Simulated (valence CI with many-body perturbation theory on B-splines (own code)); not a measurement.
Ts67+: E2, M1 decay

Calculated by valence CI with perturbative core correlation (CI+MBPT): four valence electrons over a frozen Dirac-Fock core [Kr] 4d10, a basis of 8 s, 8 p, 9 d, 9 f, 6 g, 3 h, 2 i functions for each j, with the one-electron correlation potential Σ1, the two-electron term Σ2, the three-electron term Σ3, Breit, model QED; selected CI, second order for the rest, scaled by the run's own slope (own B-spline code, finite nucleus).

No measured spectrum was set against this ion. As an estimate, large intervals hold to a few tenths of a per cent, small ones and those within an open d or f shell to about a per cent. Only levels of the ground parity were solved; by the run's estimate the other parity begins above the list, which can be wrong where configurations are misplaced. The start configuration was taken from a lighter ion of the sequence.

Lines 1 to 50 of 120 in falling wavelength, among levels below 1245300 cm⁻¹, chosen from the decays that carry over 1 % of a level's rate. Wavelengths and rates use the calculated energies. Electric multipoles are in the length gauge, E1 and E2 with the static RPA response of the core. Weak lines are less certain than strong ones. Lines between different terms over intervals too small for the method are left out, as are lines whose strength nearly cancels. Branching is blank where the lifetime is uncertain.

Levels are named by their leading jj configuration (3d3/2^4 stands for four electrons in 3d with j = 3/2), which in mixed levels can hold well under half, so a name can repeat and another be missing. Letters in brackets count levels of one name in rising energy.

| λ vac (nm) | Upper | Lower | Type | A (s⁻¹) | Branch % |
| --- | --- | --- | --- | --- | --- |
| 2946 | (4f5/2^3 4f7/2) J=8 | (4f5/2^3 4f7/2) J=7 | M1 | 2.45e-01 | 100.0 |
| 1969 | (4f5/2^3 4f7/2) J=7 | (4f5/2^3 4f7/2) J=6 [a] | M1 | 1.44e+00 | 100.0 |
| 268.6 | (4f5/2^3 4f7/2) J=3 [c] | (4f5/2^3 4f7/2) J=4 [c] | M1 | 4.48e+02 | 1.7 |
| 169.0 | (4f5/2^3 4f7/2) J=6 [a] | (4f5/2^3 4f7/2) J=5 [a] | M1 | 2.91e+03 | 95.0 |
| 159.1 | (4f5/2^4) J=2 | (4f5/2^4) J=4 | E2 | 4.76e-02 | 100.0 |
| 131.4 | (4f5/2^3 4f7/2) J=2 [c] | (4f5/2^3 4f7/2) J=1 [b] | M1 | 4.58e+03 | 3.6 |
| 127.1 | (4f5/2^3 4f7/2) J=4 [b] | (4f5/2^3 4f7/2) J=3 [b] | M1 | 2.36e+03 | 2.9 |
| 111.6 | (4f5/2^3 4f7/2) J=5 [b] | (4f5/2^3 4f7/2) J=4 [a] | M1 | 2.88e+03 | 2.4 |
| 96.96 | (4f5/2^3 4f7/2) J=6 [b] | (4f5/2^3 4f7/2) J=5 [b] | M1 | 1.26e+03 | 23.1 |
| 94.01 | (4f5/2^3 4f7/2) J=3 [c] | (4f5/2^3 4f7/2) J=4 [b] | M1 | 1.88e+03 | 7.2 |
| 93.01 | (4f5/2^3 4f7/2) J=4 [c] | (4f5/2^3 4f7/2) J=5 [b] | M1 | 3.34e+03 | 4.8 |
| 92.63 | (4f5/2^3 4f7/2) J=5 [c] | (4f5/2^3 4f7/2) J=4 [b] | M1 | 3.36e+03 |  |
| 81.04 | (4f5/2^3 4f7/2) J=5 [b] | (4f5/2^3 4f7/2) J=5 [a] | M1 | 2.66e+03 | 2.2 |
| 69.13 | (4f5/2^4) J=0 | (4f5/2^4) J=2 | E2 | 1.30e+01 | 100.0 |
| 68.35 | (4f5/2^3 4f7/2) J=5 [c] | (4f5/2^3 4f7/2) J=5 [b] | M1 | 1.97e+03 |  |
| 67.63 | (4f5/2^3 4f7/2) J=4 [c] | (4f5/2^3 4f7/2) J=3 [b] | M1 | 2.15e+04 | 31.2 |
| 61.82 | (4f5/2^3 4f7/2) J=4 [b] | (4f5/2^3 4f7/2) J=5 [a] | M1 | 1.33e+03 | 1.6 |
| 61.63 | (4f5/2^3 4f7/2) J=6 [b] | (4f5/2^3 4f7/2) J=7 | M1 | 2.84e+03 | 51.8 |
| 59.79 | (4f5/2^3 4f7/2) J=3 [c] | (4f5/2^3 4f7/2) J=2 [b] | M1 | 1.65e+03 | 6.3 |
| 59.76 | (4f5/2^3 4f7/2) J=6 [b] | (4f5/2^3 4f7/2) J=6 [a] | M1 | 1.18e+03 | 21.6 |
| 58.63 | (4f5/2^3 4f7/2) J=2 [c] | (4f5/2^3 4f7/2) J=2 [b] | M1 | 3.61e+03 | 2.9 |
| 54.03 | (4f5/2^3 4f7/2) J=3 [c] | (4f5/2^3 4f7/2) J=3 [b] | M1 | 4.95e+03 | 19.0 |
| 51.41 | (4f5/2^3 4f7/2) J=3 [c] | (4f5/2^3 4f7/2) J=2 [a] | M1 | 4.99e+03 | 19.2 |
| 50.73 | (4f5/2^3 4f7/2) J=4 [c] | (4f5/2^3 4f7/2) J=4 [a] | M1 | 7.99e+03 | 11.6 |
| 50.55 | (4f5/2^3 4f7/2) J=2 [c] | (4f5/2^3 4f7/2) J=2 [a] | M1 | 2.42e+03 | 1.9 |
| 50.12 | (4f5/2^3 4f7/2) J=3 [c] | (4f5/2^3 4f7/2) J=3 [a] | M1 | 1.07e+03 | 4.1 |
| 49.30 | (4f5/2^3 4f7/2) J=2 [c] | (4f5/2^3 4f7/2) J=3 [a] | M1 | 2.37e+03 | 1.9 |
| 47.50 | (4f5/2^3 4f7/2) J=5 [c] | (4f5/2^3 4f7/2) J=6 [a] | M1 | 1.86e+03 |  |
| 44.15 | (4f5/2^3 4f7/2) J=6 [b] | (4f5/2^3 4f7/2) J=5 [a] | M1 | 1.73e+02 | 3.2 |
| 42.67 | (4f5/2^3 4f7/2) J=3 [c] | (4f5/2^3 4f7/2) J=4 [a] | M1 | 8.66e+02 | 3.3 |
| 42.38 | (4f5/2^3 4f7/2) J=5 [c] | (4f5/2^3 4f7/2) J=4 [a] | M1 | 3.23e+03 |  |
| 37.08 | (4f5/2^3 4f7/2) J=5 [c] | (4f5/2^3 4f7/2) J=5 [a] | M1 | 3.69e+03 |  |
| 33.86 | (4f5/2^2 4f7/2^2) J=3 [b] | (4f5/2^3 4f7/2) J=3 [c] | M1 | 4.97e+04 | 3.7 |
| 31.09 | (4f5/2^2 4f7/2^2) J=4 [c] | (4f5/2^3 4f7/2) J=4 [c] | M1 | 1.40e+05 | 5.1 |
| 30.62 | (4f5/2^2 4f7/2^2) J=5 [b] | (4f5/2^3 4f7/2) J=6 [b] | M1 | 3.21e+04 | 2.4 |
| 30.07 | (4f5/2^2 4f7/2^2) J=3 [b] | (4f5/2^3 4f7/2) J=4 [c] | M1 | 7.81e+04 | 5.9 |
| 29.74 | (4f5/2^2 4f7/2^2) J=7 [b] | (4f5/2^3 4f7/2) J=6 [b] | M1 | 1.25e+04 | 1.6 |
| 28.09 | (4f5/2^2 4f7/2^2) J=0 [a] | (4f5/2^3 4f7/2) J=1 [b] | M1 | 1.42e+05 | 18.9 |
| 26.86 | (4f5/2^2 4f7/2^2) J=5 [a] | (4f5/2^3 4f7/2) J=5 [b] | M1 | 3.44e+05 | 12.1 |
| 26.47 | (4f5/2^2 4f7/2^2) J=4 [b] | (4f5/2^3 4f7/2) J=4 [b] | M1 | 1.46e+05 | 7.6 |
| 26.31 | (4f5/2^2 4f7/2^2) J=6 [a] | (4f5/2^3 4f7/2) J=6 [a] | M1 | 3.22e+05 | 8.5 |
| 25.59 | (4f5/2^2 4f7/2^2) J=4 [c] | (4f5/2^3 4f7/2) J=4 [b] | M1 | 3.38e+04 | 1.2 |
| 25.28 | (4f5/2^3 4f7/2) J=1 [b] | (4f5/2^4) J=0 | M1 | 1.44e+06 | 94.1 |
| 25.18 | (4f5/2^3 4f7/2) J=1 [a] | (4f5/2^4) J=2 | M1 | 1.09e+06 | 100.0 |
| 24.89 | (4f5/2^2 4f7/2^2) J=3 [b] | (4f5/2^3 4f7/2) J=4 [b] | M1 | 1.91e+05 | 14.4 |
| 24.62 | (4f5/2^2 4f7/2^2) J=2 [a] | (4f5/2^3 4f7/2) J=2 [b] | M1 | 4.31e+04 | 1.4 |
| 24.53 | (4f5/2^3 4f7/2) J=5 [a] | (4f5/2^4) J=4 | M1 | 2.16e+06 | 100.0 |
| 24.38 | (4f5/2^2 4f7/2^2) J=7 [a] | (4f5/2^3 4f7/2) J=7 | M1 | 7.97e+05 | 39.7 |
| 24.33 | (4f5/2^2 4f7/2^2) J=3 [a] | (4f5/2^3 4f7/2) J=2 [b] | M1 | 1.46e+05 | 5.2 |
| 24.19 | (4f5/2^3 4f7/2) J=3 [a] | (4f5/2^4) J=2 | M1 | 3.79e+04 | 5.8 |

The run behind this took 3.5 min of wall time on one thread of Intel Xeon at 2.3 GHz. The host was shared, so the time is rough.
